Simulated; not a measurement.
Species: Po17+. Configuration: [Kr] 4d10 4f14 5s2 5p5 (the NIST ground configuration). All-electron calculation, non-relativistic Kohn-Sham, LDA (Slater exchange, Perdew-Wang correlation), spin-unpolarised, spherical densities, point nucleus; relativity is left out, which matters for an element this heavy. Program: a radial shooting solver on a logarithmic mesh with Libxc functionals.

Normalised radial functions P(r) = r R(r), r in bohr:

```
   r/bohr * 3d, o 4f (the largest magnitude, 2.59, reaches the edge; | marks zero, & curves that meet)
 0.000891 &
  0.00116 &
 0.001523 &
 0.001983 &
 0.002603 &
 0.003389 &
 0.004413 &
 0.005793 &
 0.007543 &
 0.009822 &
  0.01289 o*
  0.01679 o *
  0.02186 o   *
  0.02869 o      *
  0.03736 o            *
  0.04904 |o                   *
  0.06386 | o                             *
  0.08315 |    o                                      *
   0.1091 |        o                                            *
   0.1421 |              o                                       *
   0.1851 |                      o                      *
   0.2429 |                             *o
   0.3163 |             *                   o
   0.4118 |    *                          o
   0.5406 |*                      o
   0.7039 *              o
   0.9239 *     o
    1.203 * o
    1.567 &
    2.056 &
    2.677 &
```

3d: eigenvalue -3058.9 eV, 0 radial nodes, <r> = 0.157 bohr, 90 % of the charge inside 0.242 bohr. 4f: eigenvalue -544.15 eV, 0 radial nodes, <r> = 0.412 bohr, 90 % of the charge inside 0.642 bohr.

The calculation behind this needed 0.09 s (wall time) on one thread (processor not recorded).
